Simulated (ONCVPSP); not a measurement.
Building the ONCV potential for germanium (Ge) (PBE, scalar-relativistic).

The input file (ONCVPSP 4.0.1):

```
# ATOM AND REFERENCE CONFIGURATION
# atsym  z   nc   nv     iexc    psfile
  Ge 32.00    5    2        4      upf
#
#   n    l    f
    1    0    2.00
    2    0    2.00
    2    1    6.00
    3    0    2.00
    3    1    6.00
    3    2   10.00
    4    0    2.00
#
# PSEUDOPOTENTIAL AND OPTIMIZATION
# lmax
    2
#
#   l,   rc,      ep,       ncon, nbas, qcut
    0    1.50    0.00    4    7    4.60
    1    1.15    0.15    4    8    6.70
    2    1.15    0.00    3    7   14.80
#
# LOCAL POTENTIAL
# lloc, lpopt,  rc(5),   dvloc0
    2    5    1.15    0.00
#
# VANDERBILT-KLEINMAN-BYLANDER PROJECTORs
# l, nproj, debl
    0    2    3.40
    1    3    2.60
    2    0    0.60
#
# MODEL CORE CHARGE
# icmod, fcfact, rcfact
    3    5.50    1.50
#
# LOG DERIVATIVE ANALYSIS
# epsh1, epsh2, depsh
   -3.00    5.00    0.02
#
# OUTPUT GRID
# rlmax, drl
    6.00    0.01
#
# TEST CONFIGURATIONS
# ncnf
    4
# nvcnf
#   n    l    f
    3
    3    2   10.00
    4    0    2.00
    4    1    2.00
#
    3
    3    2   10.00
    4    0    2.00
    4    1    1.00
#
    2
    3    2   10.00
    4    0    1.00
#
    3
    3    2    9.00
    4    0    2.00
    4    1    3.00
#
```

Command:

```bash
oncvpsp.x < Ge.dat > Ge.out
```

The program printed (shortened: citation, most of the input echo, consistency checks and plot data are left out):

```
[... start of the log left out ...]
 for l=   0

    Fraction of norm inside rc  0.063417
    Optimizing pswf for qcut=   4.60 a_B^-1,  ecut=  10.58 Ha
    Residual kinetic energy error=  7.67D-03 Ha

    Energy error per electron        Cutoff
         Ha          eV             Ha
         0.01000     0.27211        9.63
         0.00100     0.02721       63.09
         0.00010     0.00272       78.01
         0.00001     0.00027      102.08

   Wellstate for l =  1  n =  5
     eigenvalue =   0.1500
     asymptotic potential =   0.6500
     half-point radius =  3.6273

   Wellstate for l =  1  n =  6
     eigenvalue =   2.7500
     asymptotic potential =   3.2500
     half-point radius =  2.7666

   Wellstate for l =  1  n =  7
     eigenvalue =   5.3500
     asymptotic potential =   5.8500
     half-point radius =  2.8144

Calculating optimized projector #   1

 for l=   1

    Fraction of norm inside rc  0.031215
    Optimizing pswf for qcut=   6.71 a_B^-1,  ecut=  22.52 Ha

optimize: ERROR ps0norm > uunorm, code will stop
```

The run stopped because the continuity conditions at rc already need more norm inside rc than the all-electron wave has, so norm conservation cannot be met.

The run took about 0.93 s on one core of a shared server CPU.
